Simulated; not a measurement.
Rb8+, configuration [Ne] 3s2 3p5 3d10 4s2 (not the ground configuration).

Method: scalar-relativistic Kohn-Sham, PBE, spin-polarised, spherical densities, finite nucleus; open shells are filled with parallel spins first (spin-orbit coupling, left out, can overturn this in heavy ions); Fermi nuclear charge, rms radius 4.2036 fm; computed with a radial shooting solver on a logarithmic mesh with Libxc functionals.

Energy parts (hartree):
part                       energy
total                 -2954.50506
kinetic                3026.56482
electron-nucleus      -6961.74101
Hartree                1076.35753
exchange-correlation    -95.68640

Orbitals (lengths in bohr, moments of r in powers of bohr; r(max) is where P^2 peaks):
| orbital | occ. | eigenvalue (hartree) | <r^2> | <r^4> | r(max) |
|---|---|---|---|---|---|
| 1s up | 1 | -558.4990 | 0.002187 | 0.00001234 | 0.02629 |
| 1s down | 1 | -558.4648 | 0.002187 | 0.00001234 | 0.02629 |
| 2s up | 1 | -79.53356 | 0.03723 | 0.002392 | 0.1495 |
| 2s down | 1 | -79.51220 | 0.03722 | 0.002390 | 0.1495 |
| 2p up | 3 | -71.19872 | 0.02935 | 0.001723 | 0.1195 |
| 2p down | 3 | -71.16386 | 0.02936 | 0.001722 | 0.1195 |
| 3s up | 1 | -16.39190 | 0.2912 | 0.1319 | 0.4484 |
| 3s down | 1 | -16.31503 | 0.2918 | 0.1326 | 0.4485 |
| 3p up | 3 | -13.69533 | 0.3020 | 0.1494 | 0.4429 |
| 3p down | 2 | -13.61928 | 0.3029 | 0.1506 | 0.4431 |
| 3d up | 5 | -9.23289 | 0.3058 | 0.1825 | 0.3872 |
| 3d down | 5 | -9.16748 | 0.3072 | 0.1847 | 0.3869 |
| 4s up | 1 | -5.43646 | 1.674 | 4.011 | 1.135 |
| 4s down | 1 | -5.42400 | 1.681 | 4.043 | 1.138 |

The highest occupied level is 4s down at -147.59 eV. The electron density at the nucleus is 5.589e+04 e/bohr^3 (large components only). The density falls to 0.001 e/bohr^3 at r = 2.37 bohr. Spin moment in Bohr magnetons: 1.

Timing: the run behind this took 0.17 s of wall time on one thread (processor not recorded).
